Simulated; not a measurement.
A set of 12 reactions (redistribution), with CCSD(T)/CBS values in kJ/mol:

```csv
reaction,ΔE
`Cl[Si](Cl)(Cl)[SeH]` + `[Li][O][Si](C)(C)C` → `C[Si](C)(C)[Se][Si](Cl)(Cl)Cl` + `[Li][OH]`,45.3
`P[SeH]` + `BN[SiH2]F` → `F[SiH2]NP` + `B[SeH]`,76.3
`O[SiH2][Si](O)(Cl)Cl` + `O[SiH2]C[Si](O)(F)F` → `O[SiH2]C[Si](O)(Cl)Cl` + `O[SiH2][Si](O)(F)F`,9.2
`[CH3][W](=[O])(=[O])[F]` + `CBOCN` → `[NH2][W](=[O])(=[O])[F]` + `CBOCC`,-106.4
`O[SiH2]N[SiH2][SiH3]` + `[BH2][GaH][CH3]` → `[BH2][GaH][SiH3]` + `C[SiH2]N[SiH2]O`,-36.5
`F[CH]([SiH3])[Al]([F])[Cl]` + `C1=C[SiH2]1` → `[F][AlH][CH](F)[SiH3]` + `Cl[SiH]1C=C1`,61.1
`C[BH][Ga]([NH2])[OH]` + `[CH3][GaH][NH2]` → `[NH2][Ga]([NH2])[OH]` + `C[BH][GaH][CH3]`,33.2
`NB[SiH2]O` + `COC[SiH2]F` → `NBOC[SiH2]F` + `C[SiH2]O`,-235.4
`OB(F)[SiH2]S` + `[CH3][AlH][S][SiH3]` → `[CH3][AlH][SiH2]S` + `OB(F)S[SiH3]`,47.1
`[NH2][InH2]` + `NBOCN` → `N[CH2][InH][NH2]` + `NBO`,-31.6
`Cl[Si](Cl)(Cl)[SeH]` + `CO[Si](F)(F)F` → `F[Si](F)(F)O[Si](Cl)(Cl)Cl` + `C[SeH]`,-107.0
`BC(=C)BO` + `OBF` → `BBO` + `C=C(F)BO`,266.4
```

Gas-phase electronic energies from the program, PBE0-D4/def2-TZVP geometries. CCSD(T)/CBS adds triple-zeta CCSD(T) − MP2 to the extrapolated MP2 energy (def2 sets, frozen cores). This one scheme is used for every species. Functionals use def2-TZVPP. B3LYP here is the variant with VWN-RPA as its local correlation; programs differ in this. def2 core potentials past Kr. For Ga, In, Li, Se, W outer-core shells are correlated without core-valence functions, which leaves a few kJ/mol of doubt a bond. Scalar relativity is left out up to krypton. One conformer a species, not always the lowest.

Q: Give the mean, mean absolute and largest difference (level minus CCSD(T)/CBS, kJ/mol) for: PBE-D4, r2SCAN-D4, PBE0-D4, ωB97X-V, ωB97M-V, B2PLYP, PBE0, B3LYP, MP2/def2-TZVPP, CCSD/def2-TZVPP, HF/def2-QZVPP, SCS-MP2/def2-QZVPP, HF/CBS(def2), CCSD/CBS(def2). (An estimate is asked.)

A: The calculation gave: 
```tsv
level	mean	mean absolute	largest
PBE-D4	-0.2	7.4	-22.1
r2SCAN-D4	-0.1	3.5	-11.4
PBE0-D4	0.0	5.5	-12.4
ωB97X-V	0.7	4.5	15.6
ωB97M-V	0.4	2.7	11.3
B2PLYP	1.0	3.2	14.3
PBE0	1.0	6.1	-14.5
B3LYP	1.7	6.6	22.4
MP2/def2-TZVPP	-0.8	3.6	15.3
CCSD/def2-TZVPP	0.9	3.8	13.9
HF/def2-QZVPP	3.3	10.7	41.3
SCS-MP2/def2-QZVPP	-0.2	2.3	7.1
HF/CBS(def2)	3.3	10.8	41.6
CCSD/CBS(def2)	0.1	1.5	5.4
```

The largest T1 diagnostic in the set is 0.023, for `[CH3][W](=[O])(=[O])[F]` (customary mark 0.02).

CCSD(T)/CBS is a level of theory with its own doubt, and the functionals carry their triple-zeta basis error, so these figures describe this set and don't rank the functionals.

Wall times of runs on species here (3 to 18 atoms): PBE-D4/def2-TZVPP single point (47 runs), 0.71 to 81 s each on 2 to 4 threads, plus one NVIDIA H100 GPU for 9 of the runs; wB97X-V/def2-TZVPP single point (47 runs), 1.3 to 16 s each on 2 to 4 threads, plus one NVIDIA H100 GPU for 9 of the runs; CCSD(T)/def2-QZVPP single point (6 runs), 3.2 s to 3.2 min each on 2 threads, plus one NVIDIA H100 GPU for 3 of the runs; PBE0-D4/def2-TZVP vibrational analysis (30 runs), 5.5 s to 5 min each on 2 to 4 threads, plus one NVIDIA H100 GPU for 3 of the runs. They ran on various AMD EPYC, Arm Neoverse and Intel Xeon processors (where recorded). Some hosts and some GPUs were shared, so the times are rough. The program was a development build.
